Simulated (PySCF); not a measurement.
PySCF input file for Al(F)(OH)(SMe) (CH4AlFOS), SMILES C[S][Al]([F])[OH], PBE/def2-TZVP. The structure is a stationary point at PBE-D3(BJ)/def2-SVP. One conformer was computed; it need not be the lowest.

```python
import numpy as np
from pyscf import gto, scf, dft, lo
from pyscf.data import radii
from pyscf.prop.polarizability import rks as pol

mol = gto.M(
    atom='''
    Al    0.01279155    0.80606405    0.00000000
    F    -0.94654391    2.17940631    0.00000000
    O     1.72184320    0.90387550   -0.00000000
    H     2.20875845    1.74224209    0.00000000
    S    -0.89424529   -1.16389595   -0.00000000
    C     0.64281289   -2.19851514    0.00000000
    H     1.55713846   -1.57706645   -0.00000000
    H     0.63150488   -2.83812160    0.90242659
    H     0.63150488   -2.83812160   -0.90242660
    ''',
    basis='def2-TZVP',
    charge=0,
    spin=0,
    symmetry=True,
    max_memory=1600,
    verbose=4,
)
mf = dft.RKS(mol, xc='pbe').density_fit(auxbasis='def2-universal-jkfit')
mf.grids.level = 3
mf.conv_tol = 1e-10
mf.max_cycle = 100
mf.kernel()
mf.analyze()

# [left out here: the lines that compute and print the populations, bond orders and multipoles]
```

Program output:

```
PySCF version 2.14.0

[INPUT] verbose = 4
[INPUT] num. atoms = 9
[INPUT] num. electrons = 56
[INPUT] charge = 0
[INPUT] spin (= nelec alpha-beta = 2S) = 0
[INPUT] symmetry True subgroup None
[INPUT] Mole.unit = angstrom
[INPUT] Symbol           X                Y                Z      unit          X                Y                Z       unit  Magmom
[INPUT]  1 Al     0.012791550000   0.806064050000   0.000000000000 AA    0.024172526209   1.523240293358   0.000000000000 Bohr   0.0
[INPUT]  2 F     -0.946543910000   2.179406310000   0.000000000000 AA   -1.788708754775   4.118481040049   0.000000000000 Bohr   0.0
[INPUT]  3 O      1.721843200000   0.903875500000   0.000000000000 AA    3.253812077445   1.708077145704   0.000000000000 Bohr   0.0
[INPUT]  4 H      2.208758450000   1.742242090000   0.000000000000 AA    4.173948545819   3.292360392790   0.000000000000 Bohr   0.0
[INPUT]  5 S     -0.894245290000  -1.163895950000   0.000000000000 AA   -1.689878686282  -2.199444582990   0.000000000000 Bohr   0.0
[INPUT]  6 C      0.642812890000  -2.198515140000   0.000000000000 AA    1.214740311440  -4.154591495310   0.000000000000 Bohr   0.0
[INPUT]  7 H      1.557138460000  -1.577066450000   0.000000000000 AA    2.942565227427  -2.980223670740   0.000000000000 Bohr   0.0
[INPUT]  8 H      0.631504880000  -2.838121600000   0.902426590000 AA    1.193371269526  -5.363272532212   1.705339102625 Bohr   0.0
[INPUT]  9 H      0.631504880000  -2.838121600000  -0.902426600000 AA    1.193371269526  -5.363272532212  -1.705339121522 Bohr   0.0

nuclear repulsion = 274.970927954925
point group symmetry = Cs
symmetry origin: [-2.36215772e-09 -5.39921739e-09 -3.37451091e-10]
symmetry axis x: [ 1.00000000e+00  2.70531202e-09 -1.17972634e-10]
symmetry axis y: [ 2.70531202e-09 -1.00000000e+00 -2.21020645e-10]
symmetry axis z: [ 1.17972634e-10 -2.21020647e-10  1.00000000e+00]
num. orbitals of irrep A' = 129
num. orbitals of irrep A" = 62
number of shells = 75
number of NR pGTOs = 296
number of NR cGTOs = 191
basis = def2-TZVP
ecp = {}


[settings echo left out]
init E= -856.033728890694
HOMO (A") = -0.283761636156065  LUMO (A') = -0.099661282392244  gap/eV = 5.00963
cycle= 1 E= -855.722444603012  delta_E= 0.311  |g|= 1.14  |ddm|= 2.48
HOMO (A') = -0.103702207406435  LUMO (A') = -0.0161330846860564  gap/eV = 2.38288
cycle= 2 E= -854.466027615509  delta_E= 1.26  |g|= 2.72  |ddm|= 2.29
HOMO (A") = -0.19187563040242  LUMO (A') = -0.0593180736395883  gap/eV = 3.60707
cycle= 3 E= -855.932113024648  delta_E= -1.47  |g|= 0.308  |ddm|= 1.89
HOMO (A") = -0.236989518847476  LUMO (A') = -0.0609433988867719  gap/eV = 4.79046
cycle= 4 E= -855.948739211743  delta_E= -0.0166  |g|= 0.217  |ddm|= 0.384
HOMO (A") = -0.229735979762113  LUMO (A') = -0.0618510305919537  gap/eV = 4.56838
cycle= 5 E= -855.956810724099  delta_E= -0.00807  |g|= 0.0589  |ddm|= 0.133
HOMO (A") = -0.223025664206528  LUMO (A') = -0.0594199106205471  gap/eV = 4.45194
cycle= 6 E= -855.957461606658  delta_E= -0.000651  |g|= 0.0204  |ddm|= 0.0496
HOMO (A") = -0.224153685184632  LUMO (A') = -0.0594792501296611  gap/eV = 4.48102
cycle= 7 E= -855.957530945956  delta_E= -6.93e-05  |g|= 0.00675  |ddm|= 0.0159
HOMO (A") = -0.223834489760872  LUMO (A') = -0.059814115233101  gap/eV = 4.46322
cycle= 8 E= -855.957543304591  delta_E= -1.24e-05  |g|= 0.00165  |ddm|= 0.00701
HOMO (A") = -0.22381550507099  LUMO (A') = -0.0597579808667733  gap/eV = 4.46423
cycle= 9 E= -855.957544015962  delta_E= -7.11e-07  |g|= 0.000428  |ddm|= 0.00141
HOMO (A") = -0.223866022148149  LUMO (A') = -0.0597761522134057  gap/eV = 4.46511
cycle= 10 E= -855.957544045576  delta_E= -2.96e-08  |g|= 0.000245  |ddm|= 0.000437
HOMO (A") = -0.223855161105401  LUMO (A') = -0.0597751999175025  gap/eV = 4.46484
cycle= 11 E= -855.957544057729  delta_E= -1.22e-08  |g|= 0.000112  |ddm|= 0.000209
HOMO (A") = -0.223851555293201  LUMO (A') = -0.0597735696533116  gap/eV = 4.46479
cycle= 12 E= -855.957544060942  delta_E= -3.21e-09  |g|= 1.72e-05  |ddm|= 7.91e-05
HOMO (A") = -0.223850205025645  LUMO (A') = -0.0597734466823713  gap/eV = 4.46476
cycle= 13 E= -855.957544061011  delta_E= -6.91e-11  |g|= 7.52e-06  |ddm|= 1.84e-05
HOMO (A") = -0.223851415162747  LUMO (A') = -0.0597734957883595  gap/eV = 4.46479
Extra cycle  E= -855.95754406098  delta_E= 3.14e-11  |g|= 1.48e-05  |ddm|= 1.41e-05
converged SCF energy = -855.95754406098
**** SCF Summaries ****
Total Energy =                        -855.957544060979671
Nuclear Repulsion Energy =             274.970927954924775
One-electron Energy =                -1732.934014611726980
Two-electron Energy =                  602.005542595822476
Two-electron Coulomb Energy =          671.886048445542542
DFT Exchange-Correlation Energy =      -69.880505849720095
HOMO-LUMO gap [eV] =                     4.464787601454885
Wave-function symmetry = A'
occupancy for each irrep:     A'   A"
                              22    6
**** MO energy ****
MO #1 (A' #1), energy= -88.0407019105107 occ= 2
[...]
pop of  0 Al 3py          0.42126
pop of  0 Al 3pz          0.37717
pop of  0 Al 4px          0.01055
pop of  0 Al 4py          0.01316
pop of  0 Al 4pz          0.00223
pop of  0 Al 5px          0.00055
pop of  0 Al 5py          0.00081
pop of  0 Al 5pz          0.00024
pop of  0 Al 6px          0.00069
pop of  0 Al 6py          0.00051
pop of  0 Al 6pz          0.00009
pop of  0 Al 3dxy         0.00813
pop of  0 Al 3dyz         0.01497
pop of  0 Al 3dz^2        0.00243
pop of  0 Al 3dxz         0.01602
pop of  0 Al 3dx2-y2      0.01028
pop of  0 Al 4dxy         0.00408
pop of  0 Al 4dyz         0.00043
pop of  0 Al 4dz^2        0.00043
pop of  0 Al 4dxz         0.00028
pop of  0 Al 4dx2-y2      0.00270
pop of  0 Al 4f-3         0.00147
pop of  0 Al 4f-2         0.00040
pop of  0 Al 4f-1         0.00068
pop of  0 Al 4f+0         0.00129
pop of  0 Al 4f+1         0.00046
pop of  0 Al 4f+2         0.00023
pop of  0 Al 4f+3         0.00114
pop of  1 F 1s            1.99995
pop of  1 F 2s            1.83986
pop of  1 F 3s            0.00147
pop of  1 F 4s            0.00025
pop of  1 F 5s            0.00004
pop of  1 F 2px           1.88994
pop of  1 F 2py           1.86683
pop of  1 F 2pz           1.90089
pop of  1 F 3px           0.00139
pop of  1 F 3py           0.00132
pop of  1 F 3pz           0.00212
pop of  1 F 4px           0.00035
pop of  1 F 4py           0.00049
pop of  1 F 4pz           0.00007
pop of  1 F 3dxy          0.00246
pop of  1 F 3dyz          0.00097
pop of  1 F 3dz^2         0.00082
pop of  1 F 3dxz          0.00050
pop of  1 F 3dx2-y2       0.00145
pop of  1 F 4dxy          0.00049
pop of  1 F 4dyz          0.00017
pop of  1 F 4dz^2         0.00016
pop of  1 F 4dxz          0.00009
pop of  1 F 4dx2-y2       0.00025
pop of  1 F 4f-3          0.00003
pop of  1 F 4f-2          0.00002
pop of  1 F 4f-1          0.00002
pop of  1 F 4f+0          0.00001
pop of  1 F 4f+1          0.00001
pop of  1 F 4f+2          0.00000
pop of  1 F 4f+3          0.00005
pop of  2 O 1s            1.99993
pop of  2 O 2s            1.63855
pop of  2 O 3s            0.00260
pop of  2 O 4s            0.00070
pop of  2 O 5s            0.00009
pop of  2 O 2px           1.65274
pop of  2 O 2py           1.59150
pop of  2 O 2pz           1.84353
pop of  2 O 3px           0.00455
pop of  2 O 3py           0.00283
pop of  2 O 3pz           0.00580
pop of  2 O 4px           0.00100
pop of  2 O 4py           0.00024
pop of  2 O 4pz           0.00013
pop of  2 O 3dxy          0.00201
pop of  2 O 3dyz          0.00092
pop of  2 O 3dz^2         0.00197
pop of  2 O 3dxz          0.00078
pop of  2 O 3dx2-y2       0.00313
pop of  2 O 4dxy          0.00014
pop of  2 O 4dyz          0.00006
pop of  2 O 4dz^2         0.00025
pop of  2 O 4dxz          0.00019
pop of  2 O 4dx2-y2       0.00038
pop of  2 O 4f-3          0.00008
pop of  2 O 4f-2          0.00005
pop of  2 O 4f-1          0.00019
pop of  2 O 4f+0          0.00012
pop of  2 O 4f+1          0.00015
pop of  2 O 4f+2          0.00001
pop of  2 O 4f+3          0.00041
pop of  3 H 1s            0.63319
pop of  3 H 2s            0.00555
pop of  3 H 3s            0.00591
pop of  3 H 2px           0.00104
pop of  3 H 2py           0.00103
pop of  3 H 2pz           0.00153
pop of  4 S 1s            1.99999
pop of  4 S 2s            1.99961
pop of  4 S 3s            1.69906
pop of  4 S 4s            0.00206
pop of  4 S 5s            0.00022
pop of  4 S 2px           1.99982
pop of  4 S 2py           1.99982
pop of  4 S 2pz           1.99987
pop of  4 S 3px           1.36212
pop of  4 S 3py           1.29320
pop of  4 S 3pz           1.80495
pop of  4 S 4px           0.00202
pop of  4 S 4py           0.00449
pop of  4 S 4pz           0.00231
pop of  4 S 5px           0.00043
pop of  4 S 5py           0.00060
pop of  4 S 5pz           0.00034
pop of  4 S 6px           0.00009
pop of  4 S 6py           0.00013
pop of  4 S 6pz           0.00014
pop of  4 S 3dxy          0.00840
pop of  4 S 3dyz          0.00380
pop of  4 S 3dz^2         0.00495
pop of  4 S 3dxz          0.00356
pop of  4 S 3dx2-y2       0.00677
pop of  4 S 4dxy          0.00062
pop of  4 S 4dyz          0.00039
pop of  4 S 4dz^2         0.00023
pop of  4 S 4dxz          0.00027
pop of  4 S 4dx2-y2       0.00021
pop of  4 S 4f-3          0.00021
pop of  4 S 4f-2          0.00004
pop of  4 S 4f-1          0.00036
pop of  4 S 4f+0          0.00041
pop of  4 S 4f+1          0.00032
pop of  4 S 4f+2          0.00007
pop of  4 S 4f+3          0.00033
pop of  5 C 1s            1.99985
pop of  5 C 2s            1.08302
pop of  5 C 3s            0.00232
pop of  5 C 4s            0.00142
pop of  5 C 5s            0.00007
pop of  5 C 2px           1.02783
pop of  5 C 2py           1.09441
pop of  5 C 2pz           1.15762
pop of  5 C 3px           0.00198
pop of  5 C 3py           0.00181
pop of  5 C 3pz           0.00162
pop of  5 C 4px           0.00058
pop of  5 C 4py           0.00032
pop of  5 C 4pz           0.00030
pop of  5 C 3dxy          0.00172
pop of  5 C 3dyz          0.00136
pop of  5 C 3dz^2         0.00134
pop of  5 C 3dxz          0.00091
pop of  5 C 3dx2-y2       0.00089
pop of  5 C 4dxy          0.00014
pop of  5 C 4dyz          0.00022
pop of  5 C 4dz^2         0.00014
pop of  5 C 4dxz          0.00006
pop of  5 C 4dx2-y2       0.00030
pop of  5 C 4f-3          0.00069
pop of  5 C 4f-2          0.00002
pop of  5 C 4f-1          0.00134
pop of  5 C 4f+0          0.00001
pop of  5 C 4f+1          0.00007
pop of  5 C 4f+2          0.00004
pop of  5 C 4f+3          0.00002
pop of  6 H 1s            0.84624
pop of  6 H 2s            0.00429
pop of  6 H 3s            0.00276
pop of  6 H 2px           0.00052
pop of  6 H 2py           0.00032
pop of  6 H 2pz           0.00005
pop of  7 H 1s            0.85710
pop of  7 H 2s            0.00407
pop of  7 H 3s            0.00261
pop of  7 H 2px           0.00011
pop of  7 H 2py           0.00022
pop of  7 H 2pz           0.00043
pop of  8 H 1s            0.85710
pop of  8 H 2s            0.00407
pop of  8 H 3s            0.00261
pop of  8 H 2px           0.00011
pop of  8 H 2py           0.00022
pop of  8 H 2pz           0.00043
 [note: PySCF takes these on meta-Lowdin orbitals]
 ** Mulliken atomic charges  **
charge of    0Al =      1.08369
charge of    1F =     -0.51251
charge of    2O =     -0.75502
charge of    3H =      0.35175
charge of    4S =     -0.20223
charge of    5C =     -0.38242
charge of    6H =      0.14583
charge of    7H =      0.13545
charge of    8H =      0.13545
Dipole moment(X, Y, Z, Debye):  2.18208, -0.49551, -0.00000
Mulliken charges [ 0.5805 -0.3153 -0.5016  0.3148 -0.1979 -0.3347  0.17    0.1421  0.1421] spin [0. 0. 0. 0. 0. 0. 0. 0. 0.]
lowdin charges [-0.3425 -0.018  -0.1222  0.1894  0.4206 -0.484   0.127   0.1149  0.1149] spin [0. 0. 0. 0. 0. 0. 0. 0. 0.]
meta_lowdin charges [ 1.0837 -0.5125 -0.755   0.3517 -0.2022 -0.3824  0.1458  0.1355  0.1355] spin [0. 0. 0. 0. 0. 0. 0. 0. 0.]
IAO charges [ 1.1935 -0.5475 -0.8047  0.3677 -0.2187 -0.49    0.1715  0.1641  0.1641] spin [0. 0. 0. 0. 0. 0. 0. 0. 0.]
bond order Al1-F2: Mayer 1.125, Wiberg (Lowdin) 1.709
bond order Al1-O3: Mayer 1.234, Wiberg (Lowdin) 1.704
bond order Al1-H4: Mayer 0.028, Wiberg (Lowdin) 0.111
bond order O3-H4: Mayer 0.881, Wiberg (Lowdin) 1.011
bond order Al1-S5: Mayer 1.298, Wiberg (Lowdin) 1.711
bond order Al1-C6: Mayer 0.032, Wiberg (Lowdin) 0.226
bond order S5-C6: Mayer 0.985, Wiberg (Lowdin) 1.393
bond order C6-H7: Mayer 0.942, Wiberg (Lowdin) 0.915
bond order C6-H8: Mayer 0.953, Wiberg (Lowdin) 0.940
bond order C6-H9: Mayer 0.953, Wiberg (Lowdin) 0.940
dipole / D [ 2.1821 -0.4955 -0.    ] traceless quadrupole (Buckingham) / D A [[-3.2923  4.7648 -0.    ]
 [ 4.7648  2.0341  0.    ]
 [-0.      0.      1.2582]]
ESP charges [ 0.8593 -0.3803 -0.709   0.403  -0.2948 -0.2458  0.096   0.1358  0.1358]
Isotropic polarizability 59.8791062454
Polarizability anisotropy 21.5797727708
```

The calculation finished and met its thresholds.
